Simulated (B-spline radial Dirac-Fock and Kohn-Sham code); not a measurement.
## Magnetic form factor of the 5f shell of Cm¹¹⁺

System: the Cm¹¹⁺ ion in the configuration [Xe] 4f14 5d10 5f3 6s2 6p2.

Input file task.json (cfg lists n, l and occupation; rrms is the nuclear radius in fm):

```json
{"items": [{
  "Z": 96,
  "q": 11,
  "cfg": [[1, 0, 2], [2, 0, 2], [2, 1, 6], [3, 0, 2], [3, 1, 6], [3, 2, 10], [4, 0, 2], [4, 1, 6], [4, 2, 10], [4, 3, 14], [5, 0, 2], [5, 1, 6], [5, 2, 10], [5, 3, 3], [6, 0, 2], [6, 1, 2]],
  "A": 247,
  "rrms": 5.8153,
  "do": ["scatter"],
  "s": [0.0, 0.05, 0.1, 0.15, 0.2, 0.25, 0.3, 0.35, 0.4, 0.45, 0.5, 0.6, 0.7, 0.8, 0.9, 1.0, 1.1, 1.2, 1.4, 1.6, 1.8, 2.0, 2.5, 3.0, 3.5, 4.0, 5.0, 6.0],
  "pz": [0, 0.1, 0.2, 0.3, 0.4, 0.5, 0.6, 0.8, 1.0, 1.2, 1.4, 1.6, 1.8, 2.0, 2.5, 3.0, 4.0, 5.0, 7.0, 10.0, 15.0, 20.0, 30.0, 40.0, 60.0, 100.0],
  "hv_scatter": [1000, 2000, 5000, 10000, 30000, 100000, 500000, 1000000]
}]}
```

Launch: `python xray_run.py task.json out`

Calculated with a B-spline atomic structure program, using Dirac-Fock densities. ⟨j_K⟩ is the integral of the 5f radial density with the spherical Bessel function j_K(4πsr), s = sin θ/λ.

```
s (Å⁻¹)     ⟨j0⟩     ⟨j2⟩    ⟨j4⟩    ⟨j6⟩
      0   1.0000   0.0000  0.0000  0.0000
   0.05   0.9799   0.0080  0.0000  0.0000
    0.1   0.9217   0.0308  0.0004  0.0000
   0.15   0.8318   0.0648  0.0018  0.0000
    0.2   0.7195   0.1049  0.0052  0.0002
   0.25   0.5954   0.1456  0.0113  0.0005
    0.3   0.4697   0.1818  0.0207  0.0014
   0.35   0.3512   0.2096  0.0330  0.0031
    0.4   0.2463   0.2268  0.0475  0.0058
   0.45   0.1587   0.2329  0.0633  0.0098
    0.5   0.0898   0.2286  0.0789  0.0150
    0.6   0.0044   0.1963  0.1053  0.0288
    0.7  -0.0269   0.1475  0.1200  0.0447
    0.8  -0.0260   0.0975  0.1215  0.0595
    0.9  -0.0111   0.0557  0.1120  0.0706
      1   0.0065   0.0255  0.0956  0.0764
    1.1   0.0209   0.0067  0.0763  0.0771
    1.2   0.0303  -0.0030  0.0571  0.0734
    1.4   0.0349  -0.0051  0.0260  0.0580
    1.6   0.0281   0.0023  0.0074  0.0394
```

Radial moments of the shell: ⟨r²⟩ = 1.104, ⟨r⁴⟩ = 1.905, ⟨r⁶⟩ = 4.755 in powers of bohr.
